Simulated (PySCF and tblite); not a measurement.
Results of a calculation; reference values are marked as such.
C6H6O2, numbered as in [CH3:1][C:2](=[O:3])[c:4]1[cH:5][cH:6][o:7][cH:8]1.

Level: CAM-B3LYP-D3(BJ)/pcSseg-1 (IEF-PCM, chloroform)//GFN2-xTB, thermal terms from GFN2-xTB, symmetry numbers and mirror pairs counted. Conformers within 3 kcal/mol (GFN2-xTB free energy) were kept, 10 at most. (PySCF 2.14, tblite 0.8.)

Torsions listed: O3–C2–C4–C5.

| conformer | shape | symmetry | dipole D |
| --- | --- | --- | --- |
| 1 | 180° | Cs | 3.93 |
| 2 | 0° | Cs | 3.44 |

Task: Which of these conformers is the most populated at 298.15 K, and with what share?

Result: Conformer 2, about 67 %. The lead over the next is within the error of the method.

Task: Give the DFT energies and free energies relative to the lowest, and all weights.

Result: 
```tsv
conformer	shape	E(DFT) kcal/mol	G(298.15 K) kcal/mol	weight %
1	180°	0.35	0.43	32.5
2	0°	0.00	0.00	67.5
```

Task: How does its share change from 150 K to 400 K?

Result: From 80 % to 64 %; the mixing entropy goes from 1.00 to 1.30 cal/(mol K).


Conformer gaps in pcSseg-1 on xTB geometries can be 2 kcal/mol off for S=O, P=O and other polar bonds.

Timing: the run behind this (14 atoms in its input) took 82 s on one thread of Arm Neoverse V1. The host was shared with other jobs.
